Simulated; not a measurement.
Ideal-gas functions of `C#C[SiH2]C=O` at 600 K and 1 bar, from a frequency run at PBE0-D4/def2-TZVP.

Molar mass 84.15 g/mol, point group Cs (symmetry number 1), electronic degeneracy 1, moments of inertia 38.672, 261.809, 294.494 u Å². Harmonic wavenumbers (cm⁻¹, unscaled): 26, 95, 223, 261, 358, 458, 645, 699, 700, 734, 736, 821, 904, 926, 1381, 1782, 2161, 2245, 2252, 2847, 3463.

Use S(trans) = R[1.5 ln M + 2.5 ln T − 1.1517]; rotational temperatures θ = 24.2544 K / I; S(rot) = R[ln(√π/σ · √(T³/θAθBθC)) + 1.5]; for each mode x = 1.438777 ν̃/T, S = R[x/(eˣ − 1) − ln(1 − e⁻ˣ)] and H = RT x/(eˣ − 1); 1 cm⁻¹ = 0.0119627 kJ/mol; R = 8.31446 J/(mol·K).

Problem. By hand: the entropy, in J/(mol·K).

Solution. Translation 178.7. Rotation: θ = 0.6272, 0.0926, 0.0824 K, giving 119.2. Vibration, mode by mode: 31.39, 20.63, 13.62, 12.35, 9.83, 7.94, 5.47, 4.93, 4.92, 4.61, 4.59, 3.91, 3.34, 3.20, 1.35, 0.62, 0.29, 0.24, 0.24, 0.07, 0.02, in all 133.6. Electronic 0.0. Sum 431.5 J/(mol·K).

Problem. By hand: H − E and G − E in kJ/mol, counted from the electronic energy.

Solution. Zero-point energy ½ × 23717 × 0.0119627 = 141.9; thermal vibration 37.8; translation, rotation and pV give 4 RT = 20.0. H − E = 199.7 kJ/mol, and G − E = 199.7 − 600 × 431.5/1000 = -59.2 kJ/mol.

Vibration gives 31 % of the entropy, 52.0 J/(mol·K) of it from the modes under 150 cm⁻¹: soft modes count most, and the harmonic formula is weakest for them. The sum counts one conformer and one mirror image; others add a mixing term.

Wall times of runs on this molecule (9 atoms): PBE0-D4/def2-TZVP relaxation, 33 s; PBE0-D4/def2-TZVP vibrational analysis, 3.2 min. They ran on 2 threads of Arm Neoverse V1. The hosts were shared with other jobs. The program was a development build.
